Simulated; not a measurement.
Pulling on the C5–H7 bond in C2H5Ga (SMILES C=[CH][GaH2]) (multiplicity 1 held, fragments rigid). Energies count from the point at 1.087 Å.
Geometry at that point (charge 0, multiplicity 1):
| atom | x (Å) | y (Å) | z (Å) |
|---|---|---|---|
| Ga | -0.0872 | 0.1010 | 0.7331 |
| H | -0.7654 | 1.5190 | 0.7893 |
| H | 0.2279 | -0.7070 | 2.0423 |
| C | 0.3454 | -0.6089 | -1.0414 |
| C | 0.0737 | 0.0855 | -2.1491 |
| H | 0.8153 | -1.5827 | -1.1577 |
| H | 0.3034 | -0.2854 | -3.1448 |
| H | -0.3946 | 1.0646 | -2.1111 |

Restricted levels (R-, RO-) in cc, def2 and unpolarised 6-31G sets keep to the state of the molecule at rest. Active spaces are followed from a long bond inwards. Curves can end on different states.

Cores are frozen in the correlated methods. Filled d and f shells under p-block atoms count as core.

Codes used: unnamed code (Gaussian basis) for Hartree–Fock, density functionals and correlated methods. Values without a source in brackets are computed.

R-PBE/cc-pVTZ gives 131.95 kcal/mol for the energy at R = 3.479 Å.

### Question
Where do these levels fall relative to PBE: R-r2SCAN/cc-pVTZ, R-B3LYP/cc-pVTZ, R-wB97X-V/cc-pVTZ, R-MP2/cc-pVTZ, R-CCSD(T)/cc-pVTZ, SC-NEVPT2 on CASSCF(2,2)/cc-pVTZ, FIC-MRCISD+Q on CASSCF(2,2)/cc-pVTZ.

### Answer
R-r2SCAN/cc-pVTZ 8.25; R-B3LYP/cc-pVTZ 11.97; R-wB97X-V/cc-pVTZ 35.74; R-MP2/cc-pVTZ 11.89; R-CCSD(T)/cc-pVTZ -31.70; SC-NEVPT2 on CASSCF(2,2)/cc-pVTZ -20.96; FIC-MRCISD+Q on CASSCF(2,2)/cc-pVTZ -19.30 kcal/mol. 4 of 7 lie above PBE; the widest gap is to R-wB97X-V/cc-pVTZ. With the bond stretched this far, restricted CCSD(T) breaks down: its value, well below both multireference levels, is a failure of the method and not the bond's true energy.

Doubts at one or more of the structures used: a restricted determinant that unrestricted orbitals would lower (R-PBE/cc-pVTZ, R-r2SCAN/cc-pVTZ, R-B3LYP/cc-pVTZ, R-wB97X-V/cc-pVTZ, R-MP2/cc-pVTZ, R-CCSD(T)/cc-pVTZ); other coupled-cluster roots lie near (R-CCSD(T)/cc-pVTZ); T1 above 0.05 (R-CCSD(T)/cc-pVTZ).

The program is a first-principles code.
